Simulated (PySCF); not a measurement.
Isomers of C6H8OSSi, mass 156.007 u with the commonest isotopes. Method: PBE0/pcSseg-1 in PySCF (dipole) on a GFN2-xTB geometry, gas phase. One conformer each, none proved a minimum here; rigid rotors.

**Question.** Order these by radius of gyration √(Σ m r²/M), largest first.
A. `[SiH3:1][O:2][c:3]1[cH:4][cH:5][cH:6][cH:7][c:8]1[SH:9]` with Si1–O2–C3–C4 0°, C7–C8–S9–H 180°
B. `[CH2:1]=[CH:2][c:3]1[cH:4][c:5]([S:6][SiH3:7])[cH:8][o:9]1` with C1–C2–C3–C4 179°, C4–C5–S6–Si7 -1°
C. `[CH:1]#[C:2][Si@H:3]([O:4][CH:5]=[CH2:6])[S:7][CH:8]=[CH2:9]` with C2–Si3–O4–C5 62°, Si3–O4–C5–C6 -6°, C2–Si3–S7–C8 -55°, Si3–S7–C8–C9 -168°

**Answer.** B (2.557 Å), C (2.461 Å), A (2.304 Å).

**Question.** Order these by out-of-plane moment Σ m c² = (Ia + Ib − Ic)/2, largest first.
A. `[SiH3:1][O:2][c:3]1[cH:4][cH:5][cH:6][cH:7][c:8]1[SH:9]` with Si1–O2–C3–C4 0°, C7–C8–S9–H 180°
B. `[O:1]=[c:2]1[cH:3][cH:4][s:5][cH:6][c:7]1[CH2:8][SiH3:9]` with C6–C7–C8–Si9 104°
C. `[CH:1]#[C:2][C:3](=[CH2:4])[SiH2:5][O:6][C:7]([CH3:8])=[S:9]` with C2–C3–Si5–O6 -20°, C3–Si5–O6–C7 176°, Si5–O6–C7–C8 179°
D. `[CH:1]#[C:2][Si@H:3]([O:4][CH:5]=[CH2:6])[S:7][CH:8]=[CH2:9]` with C2–Si3–O4–C5 62°, Si3–O4–C5–C6 -6°, C2–Si3–S7–C8 -55°, Si3–S7–C8–C9 -168°

**Answer.** B (38.33 u·Å²), D (23.73 u·Å²), C (12.34 u·Å²), A (2.88 u·Å²).

**Question.** Order these by rotational constant B, largest first.
A. `[CH2:1]=[CH:2][c:3]1[cH:4][c:5]([S:6][SiH3:7])[cH:8][o:9]1` with C1–C2–C3–C4 179°, C4–C5–S6–Si7 -1°
B. `[CH:1]#[C:2][Si@H:3]([O:4][CH:5]=[CH2:6])[S:7][CH:8]=[CH2:9]` with C2–Si3–O4–C5 62°, Si3–O4–C5–C6 -6°, C2–Si3–S7–C8 -55°, Si3–S7–C8–C9 -168°
C. `[SiH3:1][O:2][c:3]1[cH:4][cH:5][cH:6][cH:7][c:8]1[SH:9]` with Si1–O2–C3–C4 0°, C7–C8–S9–H 180°
D. `[O:1]=[c:2]1[cH:3][cH:4][s:5][cH:6][c:7]1[CH2:8][SiH3:9]` with C6–C7–C8–Si9 104°

**Answer.** C (996.7 MHz), D (807.7 MHz), B (690.6 MHz), A (588.7 MHz).

```json
{"SMILES": "C#C[Si@H](OC=C)SC=C", "point group": "C1", "Ia (u·Å²)": "236.78", "Ib (u·Å²)": "731.84", "Ic (u·Å²)": "921.15", "κ": "-0.82", "μa (D)": "0.84", "μb (D)": "1.90", "μc (D)": "0.69"}
{"SMILES": "[SiH3]Oc1ccccc1S", "point group": "Cs", "Ia (u·Å²)": "323.70", "Ib (u·Å²)": "507.03", "Ic (u·Å²)": "824.96", "κ": "-0.19", "μa (D)": "1.59", "μb (D)": "1.55", "μc (D)": "0.00"}
{"SMILES": "C=Cc1cc(S[SiH3])co1", "point group": "near Cs", "Ia (u·Å²)": "164.51", "Ib (u·Å²)": "858.43", "Ic (u·Å²)": "1017.05", "κ": "-0.93", "μa (D)": "0.16", "μb (D)": "1.72", "μc (D)": "0.02"}
{"SMILES": "C#CC(=C)[SiH2]OC(C)=S", "point group": "C1", "Ia (u·Å²)": "233.16", "Ib (u·Å²)": "736.65", "Ic (u·Å²)": "945.12", "κ": "-0.81", "μa (D)": "1.80", "μb (D)": "1.09", "μc (D)": "0.56"}
{"SMILES": "O=c1ccscc1C[SiH3]", "point group": "C1", "Ia (u·Å²)": "233.63", "Ib (u·Å²)": "625.71", "Ic (u·Å²)": "782.67", "κ": "-0.79", "μa (D)": "2.43", "μb (D)": "2.23", "μc (D)": "0.01"}
```

Cost: 5 timed runs behind this (PBE0/pcSseg-1 NMR shielding; inputs of 17 atoms) took 44 s to 2.8 min of wall time each (median 66 s), on one thread of various Arm Neoverse and Intel Xeon processors. The hosts were shared with other jobs, which can slow a run.
